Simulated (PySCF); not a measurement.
PySCF input (M06-2X/def2-TZVPD):

```python
from pyscf import gto, scf, dft

mol = gto.M(
    atom='''
    Cl   -0.00000000   -0.00000000   -1.57411817
    H     0.00000000    0.00000000    0.00000000
    Cl    0.00000000    0.00000000    1.57411817
    ''',
    basis='def2-tzvpd',
    charge=0,
    spin=1,
    symmetry='D2h',
    verbose=4,
)

mf = dft.UKS(mol, xc='m062x').density_fit(auxbasis='def2-universal-jkfit')
mf.grids.level = 4
mf.conv_tol = 1e-9
mf.max_cycle = 100
mf.max_memory = 1500
mf.kernel()
if not mf.converged:
    mf = mf.newton()
    mf.kernel(mf.make_rdm1())
mf.analyze()
```

Output:

```
PySCF version 2.14.0

[INPUT] verbose = 4
[INPUT] num. atoms = 3
[INPUT] num. electrons = 35
[INPUT] charge = 0
[INPUT] spin (= nelec alpha-beta = 2S) = 1
[INPUT] symmetry D2h subgroup None
[INPUT] Mole.unit = angstrom
[INPUT] Symbol           X                Y                Z      unit          X                Y                Z       unit  Magmom
[INPUT]  1 Cl     0.000000000000   0.000000000000  -1.574118170000 AA    0.000000000000   0.000000000000  -2.974652229002 Bohr   0.0
[INPUT]  2 H      0.000000000000   0.000000000000   0.000000000000 AA    0.000000000000   0.000000000000   0.000000000000 Bohr   0.0
[INPUT]  3 Cl     0.000000000000   0.000000000000   1.574118170000 AA    0.000000000000   0.000000000000   2.974652229002 Bohr   0.0

nuclear repulsion = 60.0070146888782
point group symmetry = Dooh, use subgroup D2h
symmetry origin: [0. 0. 0.]
symmetry axis x: [1. 0. 0.]
symmetry axis y: [0. 1. 0.]
symmetry axis z: [0. 0. 1.]
num. orbitals of irrep Ag = 23
num. orbitals of irrep B1g = 4
num. orbitals of irrep B2g = 11
num. orbitals of irrep B3g = 11
num. orbitals of irrep Au = 4
num. orbitals of irrep B1u = 22
num. orbitals of irrep B2u = 13
num. orbitals of irrep B3u = 13
number of shells = 37
number of NR pGTOs = 155
number of NR cGTOs = 101
basis = def2-tzvpd
ecp = {}

******** <class 'pyscf.df.df_jk.DFSymAdaptedUKS'> ********
method = DFSymAdaptedUKS
initial guess = minao
damping factor = 0
level_shift factor = 0
DIIS = <class 'pyscf.scf.diis.CDIIS'>
diis_start_cycle = 1
diis_space = 8
diis_damp = 0
SCF conv_tol = 1e-09
SCF conv_tol_grad = None
SCF max_cycles = 100
direct_scf = False
number electrons alpha = 18  beta = 17
XC library pyscf.dft.libxc version 7.1.2
    S. Lehtola, C. Steigemann, M. J. T. Oliveira, and M. A. L. Marques,  SoftwareX 7, 1–5 (2018)
XC functionals = m062x
    Y. Zhao and D. G. Truhlar,  Theor. Chem. Acc. 120, 215 (2008)
    Y. Zhao and D. G. Truhlar,  Theor. Chem. Acc. 120, 215 (2008)
radial grids:
    Treutler-Ahlrichs [JCP 102, 346 (1995); DOI:10.1063/1.469408] (M4) radial grids

becke partition: Becke, JCP 88, 2547 (1988); DOI:10.1063/1.454033
pruning grids: <function nwchem_prune>
grids dens level: 4
symmetrized grids: D2h
[...]
beta  HOMO (B2g) = -0.406563979228826  LUMO (B1u) = -0.239364248436758
  HOMO = -0.406563979229  LUMO = -0.239364248437  gap/eV = 4.54974
Extra cycle  E= -920.914895043184  delta_E= -1.27e-11  |g|= 1.69e-06  |ddm|= 4.26e-06
converged SCF energy = -920.914895043184  <S^2> = 0.76591998  2S+1 = 2.0158571
**** SCF Summaries ****
Total Energy =                        -920.914895043184288
Nuclear Repulsion Energy =              60.007014688878172
One-electron Energy =                -1390.444256225803201
Two-electron Energy =                  409.522346493740827
Two-electron Coulomb Energy =          466.269603871164293
DFT Exchange-Correlation Energy =      -56.747257377423452
HOMO-LUMO gap [eV] =                     4.549736417023063
Wave-function symmetry = B1u
alpha occupancy for each irrep:     Ag  B1g  B2g  B3g   Au  B1u  B2u  B3u
                                     5    0    2    2    0    5    2    2
beta  occupancy for each irrep:     Ag  B1g  B2g  B3g   Au  B1u  B2u  B3u
                                     5    0    2    2    0    4    2    2
**** MO energy ****
alpha MO #1 (B1u #1), energy= -102.696015557562 occ= 1
alpha MO #2 (Ag #1), energy= -102.696011238757 occ= 1
alpha MO #3 (B1u #2), energy= -9.85380484910882 occ= 1
alpha MO #4 (Ag #2), energy= -9.85379458609742 occ= 1
alpha MO #5 (B1u #3), energy= -7.5846763916441 occ= 1
alpha MO #6 (Ag #3), energy= -7.58467073757229 occ= 1
alpha MO #7 (B2u #1), energy= -7.56993521793083 occ= 1
alpha MO #8 (B3u #1), energy= -7.56993521793082 occ= 1
alpha MO #9 (B2g #1), energy= -7.56992899200024 occ= 1
alpha MO #10 (B3g #1), energy= -7.56992899200024 occ= 1
alpha MO #11 (Ag #4), energy= -0.973441210822724 occ= 1
alpha MO #12 (B1u #4), energy= -0.939651573408266 occ= 1
alpha MO #13 (Ag #5), energy= -0.586565329557281 occ= 1
alpha MO #14 (B1u #5), energy= -0.439151580854332 occ= 1
alpha MO #15 (B2u #2), energy= -0.434967395297859 occ= 1
alpha MO #16 (B3u #2), energy= -0.434967395297853 occ= 1
alpha MO #17 (B2g #2), energy= -0.419519568498037 occ= 1
alpha MO #18 (B3g #2), energy= -0.419519568498036 occ= 1
alpha MO #19 (B1u #6), energy= 0.0248468914419 occ= 0
alpha MO #20 (Ag #6), energy= 0.030294139282272 occ= 0
alpha MO #21 (B2u #3), energy= 0.0437924153845906 occ= 0
alpha MO #22 (B3u #3), energy= 0.0437924153845923 occ= 0
alpha MO #23 (Ag #7), energy= 0.0497864612418688 occ= 0
alpha MO #24 (B2g #3), energy= 0.0736485092536174 occ= 0
alpha MO #25 (B3g #3), energy= 0.0736485092536139 occ= 0
alpha MO #26 (Ag #8), energy= 0.0915003385013691 occ= 0
alpha MO #27 (B1u #7), energy= 0.149068430262375 occ= 0
alpha MO #28 (B2u #4), energy= 0.149124249650987 occ= 0
alpha MO #29 (B3u #4), energy= 0.149124249650985 occ= 0
alpha MO #30 (Ag #9), energy= 0.177577351748834 occ= 0
alpha MO #31 (B1g #1), energy= 0.177578785690666 occ= 0
alpha MO #32 (B1u #8), energy= 0.228590607853949 occ= 0
alpha MO #33 (Au #1), energy= 0.228594655122587 occ= 0
alpha MO #34 (B1u #9), energy= 0.249918912747199 occ= 0
alpha MO #35 (B2g #4), energy= 0.287659132596973 occ= 0
alpha MO #36 (B3g #4), energy= 0.287659132596968 occ= 0
alpha MO #37 (Ag #10), energy= 0.290150388428803 occ= 0
alpha MO #38 (B2u #5), energy= 0.31686390578834 occ= 0
alpha MO #39 (B3u #5), energy= 0.316863905788313 occ= 0
alpha MO #40 (Ag #11), energy= 0.439893053395153 occ= 0
alpha MO #41 (B1u #10), energy= 0.463983738543511 occ= 0
alpha MO #42 (B2g #5), energy= 0.512504670586408 occ= 0
alpha MO #43 (B3g #5), energy= 0.5125046705864 occ= 0
alpha MO #44 (Ag #12), energy= 0.537608803282644 occ= 0
alpha MO #45 (B1u #11), energy= 0.581603591717531 occ= 0
alpha MO #46 (B2u #6), energy= 0.596689545974542 occ= 0
alpha MO #47 (B3u #6), energy= 0.596689545974538 occ= 0
alpha MO #48 (B1g #2), energy= 0.610661289134886 occ= 0
alpha MO #49 (Ag #13), energy= 0.610663958772317 occ= 0
alpha MO #50 (Au #2), energy= 0.632825684554142 occ= 0
alpha MO #51 (B1u #12), energy= 0.632827118327281 occ= 0
alpha MO #52 (B2g #6), energy= 0.633827727578463 occ= 0
alpha MO #53 (B3g #6), energy= 0.633827727578462 occ= 0
alpha MO #54 (B2u #7), energy= 0.702786750955989 occ= 0
alpha MO #55 (B3u #7), energy= 0.702786750955955 occ= 0
alpha MO #56 (B1u #13), energy= 0.744079299589423 occ= 0
alpha MO #57 (Ag #14), energy= 0.760199468683492 occ= 0
alpha MO #58 (B1u #14), energy= 1.27059051492854 occ= 0
alpha MO #59 (Ag #15), energy= 1.27655035589413 occ= 0
alpha MO #60 (B2u #8), energy= 1.41796178857479 occ= 0
alpha MO #61 (B3u #8), energy= 1.41796178857479 occ= 0
alpha MO #62 (B1u #15), energy= 1.80571801102831 occ= 0
alpha MO #63 (Ag #16), energy= 1.91403788330711 occ= 0
alpha MO #64 (B1g #3), energy= 1.91404074052502 occ= 0
alpha MO #65 (B2g #7), energy= 1.92094627573739 occ= 0
alpha MO #66 (B3g #7), energy= 1.92094627573737 occ= 0
alpha MO #67 (B1u #16), energy= 1.92884589043733 occ= 0
alpha MO #68 (Au #3), energy= 1.92884720538659 occ= 0
alpha MO #69 (B2u #9), energy= 1.9351614424737 occ= 0
alpha MO #70 (B3u #9), energy= 1.93516144247371 occ= 0
alpha MO #71 (B1u #17), energy= 1.95896472494611 occ= 0
alpha MO #72 (Ag #17), energy= 1.96939781312944 occ= 0
alpha MO #73 (B2g #8), energy= 2.06341119590906 occ= 0
alpha MO #74 (B3g #8), energy= 2.06341119590905 occ= 0
alpha MO #75 (B1g #4), energy= 2.06861618587239 occ= 0
alpha MO #76 (Ag #18), energy= 2.06862077969306 occ= 0
alpha MO #77 (Au #4), energy= 2.07104222939441 occ= 0
alpha MO #78 (B1u #18), energy= 2.07104482713398 occ= 0
alpha MO #79 (B2u #10), energy= 2.09590740534106 occ= 0
alpha MO #80 (B3u #10), energy= 2.09590740534106 occ= 0
alpha MO #81 (B2g #9), energy= 2.0959682504838 occ= 0
alpha MO #82 (B3g #9), energy= 2.0959682504838 occ= 0
alpha MO #83 (B2g #10), energy= 2.27773318190348 occ= 0
alpha MO #84 (B3g #10), energy= 2.27773318190348 occ= 0
alpha MO #85 (Ag #19), energy= 2.29815323201504 occ= 0
alpha MO #86 (B2u #11), energy= 2.39614232529683 occ= 0
alpha MO #87 (B3u #11), energy= 2.39614232529683 occ= 0
alpha MO #88 (B1u #19), energy= 2.45176134432229 occ= 0
alpha MO #89 (B2u #12), energy= 2.45986096489935 occ= 0
alpha MO #90 (B3u #12), energy= 2.45986096489936 occ= 0
alpha MO #91 (Ag #20), energy= 2.51084387346254 occ= 0
alpha MO #92 (Ag #21), energy= 2.85046022778067 occ= 0
alpha MO #93 (B1u #20), energy= 3.5223915810875 occ= 0
alpha MO #94 (B2g #11), energy= 10.788850594393 occ= 0
alpha MO #95 (B3g #11), energy= 10.788850594393 occ= 0
alpha MO #96 (B2u #13), energy= 10.885095181131 occ= 0
alpha MO #97 (B3u #13), energy= 10.885095181131 occ= 0
alpha MO #98 (Ag #22), energy= 10.9785202176513 occ= 0
alpha MO #99 (B1u #21), energy= 11.0420744356942 occ= 0
alpha MO #100 (Ag #23), energy= 25.4822587309688 occ= 0
alpha MO #101 (B1u #22), energy= 25.7505402522239 occ= 0
beta  MO #1 (B1u #1), energy= -102.689160552347 occ= 1
[...]
```

This state (charge 0, doublet) is run at the relaxed geometry of the species with charge -1 and multiplicity 1.
